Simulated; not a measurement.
Results of a calculation; reference values are marked as such.
Polarisability of the astatine ion At6+, [Xe] 4f14 5d10 6s1, at imaginary frequency. Code: a radial shooting solver on a logarithmic mesh with Libxc functionals. Model: scalar-relativistic Kohn-Sham, PBE, spin-polarised, spherical densities, finite nucleus; open shells are filled with parallel spins first (spin-orbit coupling, left out, can overturn this in heavy ions); Fermi nuclear charge, rms radius 5.5391 fm. Response by self-consistent Sternheimer equations with the Hartree and adiabatic LDA kernel, the relativistic mass of each level held fixed and spin-orbit coupling left out.

w (hartree),alpha1(iw) (bohr^3),alpha2(iw) (bohr^5)
0.00266,3.845,6.482
0.0143,3.844,6.481
0.0360,3.839,6.478
0.0697,3.824,6.468
0.118,3.786,6.444
0.186,3.704,6.389
0.280,3.549,6.275
0.413,3.289,6.055
0.605,2.913,5.653
0.892,2.449,4.980
1.35,1.941,4.002
2.12,1.397,2.827
3.59,0.8271,1.666
6.94,0.3492,0.7057
17.5,0.08985,0.1522

Static values: alpha1 = 3.845 bohr^3 (0.5698 angstrom^3; uncoupled 6.220), alpha2 = 6.482 bohr^5, alpha3 = 25.35 bohr^7. C6 = 16.09, C8 = 154.0, triple-dipole C9 = 40.30 atomic units. One-pole (London) frequency 4 C6 / (3 alpha1^2) = 1.451 hartree, against 3.012 for minus the highest occupied eigenvalue.

The calculation behind this took 1.5 s on one thread (processor not recorded).
